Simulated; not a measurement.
Consider the formal exchange of groups at the Si–C bond: `C=C[SiH2]BN` + `CCO[SiH3]` → `NB[SiH2][SiH3]` + `C=COCC`.

Isolated molecules relaxed with PBE0-D4/def2-TZVP; ΔE leaves out vibrations. CCSD(T)/CBS is the MP2 limit (def2-TZVPP, def2-QZVPP) plus CCSD(T) − MP2 in def2-TZVPP, frozen cores. Functionals use def2-TZVPP. B3LYP here is the variant with VWN-RPA as its local correlation; programs differ in this. Each species was taken in one conformer, which may not be the lowest.

| level | ΔE (eV) |
| --- | --- |
| B3LYP | 1.13 |
| CCSD/def2-TZVPP | 1.23 |

Question: What does CCSD(T)/CBS give? (An estimate is asked.)

Answer: the program gave: +1.22 eV. The listed levels differ from it by -0.09, 0.01 eV.

Largest T1 diagnostic among the species: 0.014.

In def2-TZVPP, CCSD(T) changes the Hartree–Fock value by −0.22 eV (the triples alone add −0.04 eV) and MP2 changes it by −0.12 eV. From PBE to PBE0 (25 % exact exchange), in def2-TZVPP and without D4, ΔE moves by +0.10 eV.

CCSD(T)/CBS has its own doubt, a few kJ/mol and more with outer-core shells, so smaller differences from it don't rank the levels.

Wall-clock times of runs on species here (12 to 13 atoms): PBE0-D4/def2-TZVPP single point (4 runs), 1.5 to 2.7 s each; PBE0-D4/def2-TZVP vibrational analysis (2 runs), 2 to 2.7 min each. They ran on 4 threads of various Arm Neoverse and Intel Xeon processors. The hosts were shared, so the times are rough. The program was a development build.
